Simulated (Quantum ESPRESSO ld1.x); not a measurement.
Q: No2+, 100 electrons, occupied as [Rn] 5f14. All-electron calculation, non-relativistic Kohn-Sham, PBEsol, spin-unpolarised, spherical densities, point nucleus; relativity is left out, which matters for an element this heavy. Program: ld1.x of Quantum ESPRESSO 7.5. Some entries of the table are withheld. Estimate them.

| orbital | occ. | eigenvalue (eV) | <1/r> (bohr^-1) |
|---|---|---|---|
| 1s | 2 | -124442.493 | 101.4 |
| 2s | 2 | -22041.374 | 24.16 |
| 2p | 6 | -21402.070 | 24.21 |
| 3s | 2 | -5744.151 | 9.601 |
| 3p | 6 | -5423.673 | 9.574 |
| 3d | 10 | -4824.183 | (1) |
| 4s | 2 | -1527.380 | 4.439 |
| 4p | 6 | -1373.876 | 4.370 |
| 4d | 10 | (2) | 4.236 |
| 4f | 14 | (3) | 4.035 |
| 5s | 2 | (4) | 2.126 |
| 5p | 6 | -276.428 | (5) |
| 5d | 10 | -163.454 | 1.839 |
| 6s | 2 | -53.552 | (6) |
| 6p | 6 | -36.581 | 0.7609 |
| 5f | 14 | -28.890 | 1.366 |

A: 
(1) 3d <1/r> (bohr^-1): 9.539
(2) 4d eigenvalue (eV): -1085.980
(3) 4f eigenvalue (eV): -682.470
(4) 5s eigenvalue (eV): -339.778
(5) 5p <1/r> (bohr^-1): 2.037
(6) 6s <1/r> (bohr^-1): 0.8670

Run time: the calculation behind this took 0.64 s of wall time on one thread of Intel Xeon at 2.6 GHz. The host was shared with other jobs.
